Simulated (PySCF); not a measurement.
## Identify the compound

An unknown has the formula C6H4O. Its calculated NMR data are:

$^{1}$H NMR (400 MHz, computed): δ 7.47 (d, J = 2.3 Hz, 1H), 7.08 (d, J = 4.2 Hz, 1H), 6.68 (dd, J = 4.2, 2.3 Hz, 1H), 3.12 (s, 1H).

$^{13}$C{$^{1}$H} NMR (computed): δ 148.6 (CH), 141.9 (C), 126.9 (CH), 117.9 (CH), 92.2 (CH), 78.9 (C).

Theoretical values (PySCF 2.14): geometry from GFN2-xTB, J: B3LYP/pcJ-1 (without the spin–dipole term), NMR shieldings at PBE0/pcSseg-1/GIAO. In vacuum, one conformer, non-relativistic Hamiltonian.

Scale: TMS for $^{1}$H (31.72 ppm) and $^{13}$C (186.93 ppm) (reference shieldings calculated alike).

Task: Choose the structure that fits.
A. C#CC#CC(C)=O
B. C#CCC(=O)C#C
C. C#Cc1ccco1

Result: C. 

1. Rings plus π bonds: 5 (1 ring in the answer).
2. 6 carbon signals for 6 carbons: no two carbons are equivalent.
3. Carbon types of the structure: 2 × C, 4 × CH, which accounts for all hydrogens.
4. δC 148.6: aromatic CH next to the ring oxygen.
5. δC 141.9: substituted aromatic carbon next to the ring oxygen.
6. δC 126.9, 117.9: aromatic CH.
7. δC 92.2: terminal alkyne carbon; sp carbons lie upfield of alkene carbons because the cylindrical π system leaves one tensor component strongly shielded.
8. δC 78.9: alkyne carbon; the triple bond shields along its axis, which puts it between sp3 and sp2 carbons.
9. The protons at 7.08 and 6.68 share a coupling of 4.2 Hz (vicinal, an ortho-type coupling).

The others: C#CC#CC(C)=O would give 2 signals for carbon-bound and other non-exchanging H, not 4; C#CCC(=O)C#C would give 3 signals for carbon-bound and other non-exchanging H, not 4.

Splittings below 1 Hz are ignored in the labels, and close J values are merged. Unscaled 3J(H,H) at this level run about 10 % above measured values. Shifts are as computed. Against solution values, carbons near 30 ppm lie about +3 ppm off and those near 130 ppm about +5 ppm. Of 1211 compounds with measured shifts, 218 miss one by over three times the rms of a fit or turn the order of signals round; such compounds aren't used in these exercises.

Wall time of the runs with 11 atoms in the input: PBE0/pcSseg-1 NMR shielding (3 runs), 11 to 18 s each; B3LYP/pcJ-1 indirect spin-spin coupling, 26 s. They ran on one thread of Arm Neoverse N1 or Arm Neoverse V2 (where recorded). Each time covers all that its run computed. Some hosts were shared with other jobs, which can slow a run.
